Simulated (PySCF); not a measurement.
Match the calculated data to a structure.

All candidates are C3H10OSi4.

* NMR, other nuclei: isotropic shieldings of nuclei other than C and H, by class: 332 (1 O), 328 (1 Si), 430 (2 Si), 433 (1 Si) ppm [GIAO PBE0/pcSseg-1]
* 1H NMR: chemical shifts (computed TMS as zero) by class: 6.74 (1 H), 5.14 (1 H), 4.34 (2 H), 4.14 (2 H), 2.07 (3 H), 0.15 (1 H) ppm [GIAO PBE0/pcSseg-1]
* 13C NMR: chemical shifts (computed TMS as zero) by class: 119.8 (1 C), 79.8 (1 C), 6.7 (1 C) ppm [GIAO PBE0/pcSseg-1]
* Dipole: 1.48 D [PBE0/pcSseg-1]
* Rotational structure: rotational constants A, B, C: 1.968, 0.484, 0.434 GHz [GFN2-xTB]

Electronic properties: PySCF, gas phase, density fitting. Levels stand in brackets. One conformer (not necessarily the lowest) at the GFN2-xTB geometry, without solvent, vibrations or thermal averaging. GFN2-xTB frequencies show an imaginary mode (31i cm⁻¹), so this geometry is no minimum at that level. Each NMR value is the plain mean over a class of atoms that symmetry, rotation or inversion makes alike.

Problem. Which candidate is it?
A. `C#C[Si@@H]1[SiH2][SiH2][Si@@H]1OC`
B. `CC#C[Si@H]1[SiH2][Si@@H](O)[SiH2]1`
C. `C=C[Si]1(C=O)[SiH2][SiH2][SiH2]1`
D. `CC#C[Si@H]1[SiH2][Si@H](O)[SiH2]1`
E. `C#C[Si@@]1(C)[SiH2][SiH2][Si@@H]1O`

Solution. D. It is `CC#C[Si@H]1[SiH2][Si@H](O)[SiH2]1`. Numbering: `[CH3:1][C:2]#[C:3][Si@H:4]1[SiH2:5][Si@H:6]([OH:7])[SiH2:8]1`. Its formula, C3H10OSi4, gives 3 degrees of unsaturation: 1 ring and 2 π bonds in the structure found. 3 carbons fall into 3 classes; from least to most shielded: alkyne carbon [C2] (119.8 ppm), alkyne carbon [C3] (79.8 ppm), propargylic carbon [C1] (6.7 ppm). Hydrogen classes from least to most shielded: 1 H on an oxygen-bound silicon, Si6 (6.74 ppm), 1 H on an SiH silicon, Si4 (5.14 ppm), 2 H on 2 SiH2 silicons, Si5/Si8 (4.34 ppm), 2 H on 2 SiH2 silicons, Si5/Si8 (4.14 ppm), 3 H on a propargylic carbon, C1 (2.07 ppm), 1 H on a silanol oxygen, O7 (0.15 ppm). The other shieldings belong to: 332 ppm, silanol oxygen [O7]; 328 ppm, oxygen-bound silicon [Si6]; 430 ppm, SiH2 silicon [Si5/Si8]; 433 ppm, SiH silicon [Si4]. The optimised geometry has point group C1 and is an asymmetric top.

The others, at the same levels:
- `C#C[Si@@]1(C)[SiH2][SiH2][Si@@H]1O` fails: its computed 13C shifts are 109.5 (1 C), 88.3 (1 C), -0.7 (1 C) ppm, 1H shifts are 6.66 (1 H), 4.22 (1 H), 4.05 (1 H), 4.03 (1 H), 4.02 (1 H), 2.30 (1 H), 0.60 (3 H), 0.30 (1 H) ppm and rotational constant A is 1.194 GHz (against 1.968 GHz).
- `C#C[Si@@H]1[SiH2][SiH2][Si@@H]1OC` fails: its computed 13C shifts are 110.3 (1 C), 85.5 (1 C), 54.7 (1 C) ppm, 1H shifts are 6.42 (1 H), 4.89 (1 H), 4.30 (1 H), 4.23 (1 H), 4.10 (1 H), 3.92 (3 H), 3.92 (1 H), 2.27 (1 H) ppm and rotational constant A is 1.104 GHz (against 1.968 GHz).
- `C=C[Si]1(C=O)[SiH2][SiH2][SiH2]1` fails: its computed 13C shifts are 258.3 (1 C), 149.6 (1 C), 139.8 (1 C) ppm, 1H shifts are 12.95 (1 H), 7.07 (1 H), 6.90 (1 H), 6.34 (1 H), 4.27 (2 H), 4.25 (1 H), 4.24 (1 H), 4.21 (2 H) ppm and rotational constant A is 1.111 GHz (against 1.968 GHz).
- `CC#C[Si@H]1[SiH2][Si@@H](O)[SiH2]1` fails: its computed 1H shifts are 6.31 (1 H), 4.86 (1 H), 4.33 (2 H), 4.15 (2 H), 2.12 (3 H), 0.13 (1 H) ppm, rotational constant A is 1.438 GHz (against 1.968 GHz) and smallest rotational constant is 0.505 GHz (against 0.434 GHz).

Each candidate is one conformer, not necessarily the lowest. The conformers computed, where there is a choice (atom-mapped SMILES and torsion angles):
- `[CH3:1][C:2]#[C:3][Si@H:4]1[SiH2:5][Si@H:6]([OH:7])[SiH2:8]1`: H–O7–Si6–Si5 77°
- `[CH:1]#[C:2][Si@@:3]1([CH3:4])[SiH2:5][SiH2:6][Si@@H:7]1[OH:8]`: H–O8–Si7–Si6 -173°
- `[CH:1]#[C:2][Si@@H:3]1[SiH2:4][SiH2:5][Si@@H:6]1[O:7][CH3:8]`: Si5–Si6–O7–C8 -163°
- `[CH2:1]=[CH:2][Si:3]1([CH:4]=[O:5])[SiH2:6][SiH2:7][SiH2:8]1`: C1–C2–Si3–C4 177°, C2–Si3–C4–O5 180°
- `[CH3:1][C:2]#[C:3][Si@H:4]1[SiH2:5][Si@@H:6]([OH:7])[SiH2:8]1`: H–O7–Si6–Si5 52°

Cost: 5 timed runs behind this (PBE0/pcSseg-1 NMR shielding; inputs of 18 atoms) took 42 s to 2 min of wall time each (median 50 s), on one thread of Intel Xeon Platinum 8488C or Intel Xeon at 2.5 GHz. The hosts were shared with other jobs.
